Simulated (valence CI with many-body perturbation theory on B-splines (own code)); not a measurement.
## Lv12+: E2, M1 decay

Calculated by valence CI with perturbative core correlation (CI+MBPT): four valence electrons over a frozen Dirac-Fock core [Rn] 5f14, radial functions for each j: 7 s, 7 p, 8 d, 6 f, 4 g, 1 h, with the one-electron correlation potential Σ1 (screened to all orders), the two-electron term Σ2, the three-electron term Σ3, Breit, model QED; selected single and double excitations, second order for the rest, scaled by the run's own slope (own B-spline code, finite nucleus).

No measured spectrum was set against this ion. As an estimate, terms of the open shell hold to 2 to 4 % of their energy, and close levels can change places. Excitations out of the core, of the other parity, are not computed and may begin above about 46.6 eV (a cautious bound); beyond it only levels of the ground parity were kept, without lifetimes. The start configuration was taken from a lighter ion of the sequence.

Lines 1 to 50 of 120 in falling wavelength, among levels below 375770 cm⁻¹, chosen from the decays that carry over 1 % of a level's rate. Wavelengths and rates use the calculated energies, so an error of 3000 cm⁻¹ moves a line at 22590 Å by 68 % and its rate by three times that or more. Electric multipoles are in the length gauge, E1 and E2 with the static RPA response of the core. Weak lines are less certain than strong ones. Lines between different terms over intervals too small for the method are left out, as are lines whose strength nearly cancels.

Levels are named by their leading jj configuration (3d3/2^4 stands for four electrons in 3d with j = 3/2), which in mixed levels can hold well under half, so a name can repeat and another be missing. Letters in brackets count levels of one name in rising energy.

| λ vac (Å) | Upper | Lower | Type | A (s⁻¹) | Branch % |
| --- | --- | --- | --- | --- | --- |
| 22590 | (6d3/2^3 6d5/2) J=3 | (6d3/2^3 6d5/2) J=2 | M1 | 1.19e+00 | 54.2 |
| 22220 | (6d3/2^2 6d5/2^2) J=6 | (6d3/2^2 6d5/2^2) J=5 | M1 | 6.74e-01 | 18.9 |
| 20920 | (6d3/2^3 6d5/2) J=3 | (6d3/2^3 6d5/2) J=4 | M1 | 9.94e-01 | 45.1 |
| 6518 | (6d3/2^2 6d5/2^2) J=4 [b] | (6d3/2^2 6d5/2^2) J=3 [a] | M1 | 2.38e+01 | 3.1 |
| 6384 | (6d3/2^3 6d5/2) J=2 | (6d3/2^3 6d5/2) J=1 | M1 | 6.85e+01 | 79.7 |
| 5779 | (6d3/2^2 6d5/2^2) J=2 [d] | (6d3/2^2 6d5/2^2) J=2 [c] | M1 | 4.19e+01 | 6.8 |
| 5200 | (6d3/2^2 6d5/2^2) J=2 [b] | (6d3/2^2 6d5/2^2) J=2 [a] | M1 | 3.80e+01 | 3.6 |
| 4855 | (6d3/2^2 6d5/2^2) J=4 [c] | (6d3/2^2 6d5/2^2) J=3 [b] | M1 | 2.19e+01 | 1.4 |
| 4321 | (6d3/2 6d5/2^3) J=0 | (6d3/2 6d5/2^3) J=1 [a] | M1 | 9.00e+01 | 2.3 |
| 3198 | (6d3/2 6d5/2^3) J=1 [b] | (6d3/2^2 6d5/2^2) J=0 [b] | M1 | 2.46e+02 | 3.6 |
| 3165 | (6d3/2^2 6d5/2^2) J=2 [d] | (6d3/2^2 6d5/2^2) J=2 [b] | M1 | 4.14e+01 | 6.7 |
| 3143 | (6d3/2 6d5/2^3) J=3 [b] | (6d3/2^2 6d5/2^2) J=2 [d] | M1 | 7.69e+01 | 1.5 |
| 3060 | (6d3/2^2 6d5/2^2) J=2 [d] | (6d3/2^2 6d5/2^2) J=3 [b] | M1 | 1.84e+01 | 3.0 |
| 2983 | (6d3/2^2 6d5/2^2) J=2 [c] | (6d3/2^2 6d5/2^2) J=2 [a] | M1 | 5.88e+01 | 1.2 |
| 2819 | (6d3/2^2 6d5/2^2) J=4 [c] | (6d3/2^2 6d5/2^2) J=4 [a] | M1 | 1.41e+02 | 9.3 |
| 2651 | (6d3/2 6d5/2^3) J=2 [b] | (6d3/2 6d5/2^3) J=3 [a] | M1 | 1.08e+02 | 2.1 |
| 2624 | (6d3/2^2 6d5/2^2) J=2 [d] | (6d3/2^2 6d5/2^2) J=1 | M1 | 9.07e+00 | 1.5 |
| 2439 | (6d3/2^2 6d5/2^2) J=2 [a] | (6d3/2^3 6d5/2) J=3 | M1 | 6.21e+01 | 1.1 |
| 2259 | (6d3/2^2 6d5/2^2) J=4 [a] | (6d3/2^3 6d5/2) J=3 | M1 | 3.55e+02 | 11.1 |
| 2209 | (6d3/2 6d5/2^3) J=3 [a] | (6d3/2^2 6d5/2^2) J=4 [b] | M1 | 2.76e+02 | 3.1 |
| 2205 | (6d3/2^2 6d5/2^2) J=3 [a] | (6d3/2^3 6d5/2) J=3 | M1 | 1.84e+03 | 56.4 |
| 2202 | (6d3/2^2 6d5/2^2) J=2 [a] | (6d3/2^3 6d5/2) J=2 | M1 | 9.67e+02 | 16.5 |
| 2183 | (6d3/2 6d5/2^3) J=1 [b] | (6d3/2^2 6d5/2^2) J=2 [d] | M1 | 9.95e+02 | 14.7 |
| 2181 | (6d3/2 6d5/2^3) J=2 [a] | (6d3/2^2 6d5/2^2) J=2 [c] | M1 | 2.60e+02 | 3.6 |
| 2152 | (6d3/2^2 6d5/2^2) J=2 [d] | (6d3/2^2 6d5/2^2) J=3 [a] | M1 | 3.04e+01 | 4.9 |
| 2136 | (6d3/2 6d5/2^3) J=3 [c] | (6d3/2^2 6d5/2^2) J=2 [d] | M1 | 3.05e+02 | 6.6 |
| 2039 | (6d3/2^2 6d5/2^2) J=4 [a] | (6d3/2^3 6d5/2) J=4 | M1 | 2.85e+03 | 88.8 |
| 2036 | (6d3/2 6d5/2^3) J=3 [b] | (6d3/2^2 6d5/2^2) J=2 [c] | M1 | 7.25e+01 | 1.4 |
| 2026 | (6d3/2^3 6d5/2) J=1 | (6d3/2^4) J=0 | M1 | 3.12e+03 | 100.0 |
| 2009 | (6d3/2^2 6d5/2^2) J=3 [a] | (6d3/2^3 6d5/2) J=2 | M1 | 1.41e+03 | 43.2 |
| 1967 | (6d3/2^2 6d5/2^2) J=2 [d] | (6d3/2^2 6d5/2^2) J=2 [a] | M1 | 6.55e+00 | 1.1 |
| 1962 | (6d3/2 6d5/2^3) J=1 [a] | (6d3/2^2 6d5/2^2) J=2 [b] | M1 | 4.07e+02 | 3.7 |
| 1928 | (6d3/2 6d5/2^3) J=2 [b] | (6d3/2^2 6d5/2^2) J=2 [d] | M1 | 1.96e+02 | 3.8 |
| 1899 | (6d3/2^2 6d5/2^2) J=0 [b] | (6d3/2^2 6d5/2^2) J=1 | M1 | 1.17e+03 | 37.3 |
| 1891 | (6d3/2 6d5/2^3) J=5 | (6d3/2^2 6d5/2^2) J=4 [b] | M1 | 1.54e+03 | 35.9 |
| 1843 | (6d3/2 6d5/2^3) J=4 [a] | (6d3/2^2 6d5/2^2) J=5 | M1 | 3.36e+02 | 4.3 |
| 1781 | (6d3/2^2 6d5/2^2) J=5 | (6d3/2^3 6d5/2) J=4 | M1 | 1.72e+03 | 99.6 |
| 1740 | (6d3/2 6d5/2^3) J=1 [a] | (6d3/2^2 6d5/2^2) J=1 | M1 | 2.14e+03 | 19.4 |
| 1732 | (6d3/2 6d5/2^3) J=5 | (6d3/2^2 6d5/2^2) J=6 | M1 | 8.01e+02 | 18.7 |
| 1720 | (6d3/2^2 6d5/2^2) J=1 | (6d3/2^3 6d5/2) J=2 | M1 | 3.39e+03 | 97.8 |
| 1698 | (6d3/2 6d5/2^3) J=3 [c] | (6d3/2^2 6d5/2^2) J=4 [c] | M1 | 1.93e+03 | 41.9 |
| 1691 | (6d3/2^2 6d5/2^2) J=3 [b] | (6d3/2^3 6d5/2) J=3 | M1 | 4.46e+02 | 18.8 |
| 1677 | (6d3/2 6d5/2^3) J=6 | (6d3/2^2 6d5/2^2) J=6 | M1 | 1.66e+03 | 44.5 |
| 1662 | (6d3/2 6d5/2^3) J=2 [a] | (6d3/2^2 6d5/2^2) J=2 [b] | M1 | 1.74e+03 | 24.2 |
| 1660 | (6d3/2^2 6d5/2^2) J=2 [b] | (6d3/2^3 6d5/2) J=3 | M1 | 2.13e+01 | 2.0 |
| 1660 | (6d3/2^2 6d5/2^2) J=2 [b] | (6d3/2^3 6d5/2) J=3 | E2 | 1.53e+01 | 1.4 |
| 1660 | (6d3/2 6d5/2^3) J=4 [a] | (6d3/2^2 6d5/2^2) J=3 [a] | M1 | 1.89e+03 | 24.4 |
| 1654 | (6d3/2^2 6d5/2^2) J=0 [a] | (6d3/2^3 6d5/2) J=1 | M1 | 8.83e+03 | 100.0 |
| 1650 | (6d3/2 6d5/2^3) J=3 [a] | (6d3/2^2 6d5/2^2) J=3 [a] | M1 | 3.15e+03 | 35.8 |
| 1649 | (6d3/2^2 6d5/2^2) J=6 | (6d3/2^3 6d5/2) J=4 | E2 | 2.89e+00 | 81.1 |

The calculation behind this took 5.6 min of wall time on one thread of Intel Xeon at 2.3 GHz. The host was shared with other jobs.
